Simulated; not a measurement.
`[F][AlH][SbH2]` + `NC=O` → `O=C[NH][SbH2]` + `[F][AlH2]`  (cleavage of the Sb–Al bond)

Calculated with an electronic-structure code (gas phase, PBE0-D4/def2-TZVP geometries, no zero-point term in ΔE). CBS: MP2 limit from def2 TZ/QZ plus the TZ coupled-cluster correction, frozen cores. This one scheme is used for every species. DFT in def2-TZVPP. Elements past krypton have def2 core potentials. For Sb outer-core shells are correlated without core-valence functions, which leaves a few kJ/mol of doubt a bond. One conformer a species, not always the lowest.

`[F][AlH][SbH2]`:

Cartesian coordinates in Å:
```
F -0.405 2.160 -0.818
Al 0.237 0.637 -0.847
Sb -1.004 -1.181 0.604
H 1.487 0.420 -1.791
H 0.516 -1.902 0.909
H -0.830 -0.134 1.943
```

`NC=O`:

```xyz
6

N     0.439    0.070    0.530
C    -0.418   -0.072   -0.505
O    -0.669   -1.115   -1.055
H     0.918   -0.739    0.888
H     0.608    0.967    0.947
H    -0.878    0.889   -0.804
```

`O=C[NH][SbH2]`:

```xyz
8

O     0.728    1.409    1.128
C     0.606    1.226   -0.070
N     0.224    0.046   -0.575
Sb   -0.064   -1.402    0.876
H     0.803    2.022   -0.810
H     0.086   -0.052   -1.568
H    -1.610   -0.829    1.338
H    -0.774   -2.419   -0.318
```

`[F][AlH2]`:

Z-matrix (Å, degrees):
```
Al
F 1 1.650
H 1 1.576 2 117.0
H 1 1.576 2 117.0 3 -179.9
```

```json
{"level": "revPBE-D4", "ΔE (kcal/mol)": "15.5"}
{"level": "r2SCAN0-D4", "ΔE (kcal/mol)": "18.6"}
{"level": "PBE", "ΔE (kcal/mol)": "18.4"}
{"level": "revPBE", "ΔE (kcal/mol)": "18.6"}
{"level": "r2SCAN0", "ΔE (kcal/mol)": "18.8"}
{"level": "RPA@PBE/def2-TZVPP", "ΔE (kcal/mol)": "13.0"}
{"level": "CCSD(T)/def2-TZVPP", "ΔE (kcal/mol)": "15.4"}
{"level": "MP2/def2-QZVPP", "ΔE (kcal/mol)": "15.7"}
```

Question: What does CCSD(T)/CBS give? (Estimate.)

Answer: The calculation gave: +15.8 kcal/mol. The listed levels differ from it by -0.3, 2.8, 2.6, 2.8, 3.0, -2.8, -0.4, -0.1 kcal/mol.

Largest T1 diagnostic among the species: 0.017.

At CCSD(T), def2-SVP lies +0.8 kcal/mol from the extrapolated value and def2-TZVPP −0.3 kcal/mol. In def2-TZVPP, CCSD(T) changes the Hartree–Fock value by −1.4 kcal/mol (the triples alone add −0.6 kcal/mol) and MP2 changes it by −1.1 kcal/mol.

CCSD(T)/CBS has its own doubt, a few kJ/mol and more with outer-core shells, so smaller differences from it don't rank the levels.

Wall times of runs on species here (4 to 8 atoms): revPBE-D4/def2-TZVPP single point (4 runs), 0.3 to 2.9 s each on 2 to 4 threads; PBE0-D4/def2-TZVPP single point (4 runs), 0.3 to 3.8 s each on 2 to 4 threads; r2SCAN0-D4/def2-TZVPP single point (4 runs), 0.5 to 6 s each on 2 to 4 threads; CCSD(T)/def2-QZVPP single point, 4.2 s on 4 threads; PBE0-D4/def2-TZVP relaxation (4 runs), 1.4 to 33 s each on 2 to 4 threads; PBE0-D4/def2-TZVP vibrational analysis (4 runs), 3 s to 1.9 min each on 2 to 4 threads. They ran on various AMD EPYC, Arm Neoverse and Intel Xeon processors. The hosts were shared, so the times are rough. The program was a development build.
